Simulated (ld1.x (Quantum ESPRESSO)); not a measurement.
# Building the RRKJ potential for Am (LDA (PZ), scalar-relativistic).

- Element: Am (Z = 95)
- Generator: ld1.x (Quantum ESPRESSO) 7.5
- Type: norm-conserving RRKJ (Kleinman–Bylander form)
- Functional: LDA (PZ)
- Relativity: scalar-relativistic
- Frozen core: [Rn]
- Valence charge: 9
- Reference configuration: 5f7 6d0 7s2 7p0
- Partial waves: 7p (bound, empty): rc 3.65 bohr; 6d (bound, empty): rc 3.50 bohr; 5f (bound): rc 1.10 bohr; 7s (bound): rc 3.50 bohr
- Local potential: the s channel
- Core correction: Bessel-smoothed model core inside 0.60 bohr
- rho0: 0.001

All-electron outer shells of the reference configuration (LDA (PZ), scalar-relativistic, ld1.x):

| shell | level (eV) | outermost node (bohr) | outermost maximum (bohr) |
| --- | --- | --- | --- |
| 6s | -51.07 | 0.73 | 1.26 |
| 6p | -23.03 | 0.83 | 1.52 |
| 7s | -4.07 | 1.66 | 3.39 |
| 5f | -2.68 | 0.41 | 0.96 |
| 6d | -1.35 | 1.01 | 2.45 |
| 7p | -1.00 | 2.15 | 5.12 |

(1) Does the generator finish with these settings?

Results:

(1) No. ld1.x (Quantum ESPRESSO) 7.5 stopped with "compute_chi: n is too large": the Bessel-function wave could not be built (negative determinant in compute_phi), and the routine for χ then failed on it.

Cost: the run behind this lasted 0.22 s of wall time on one thread (processor not recorded).
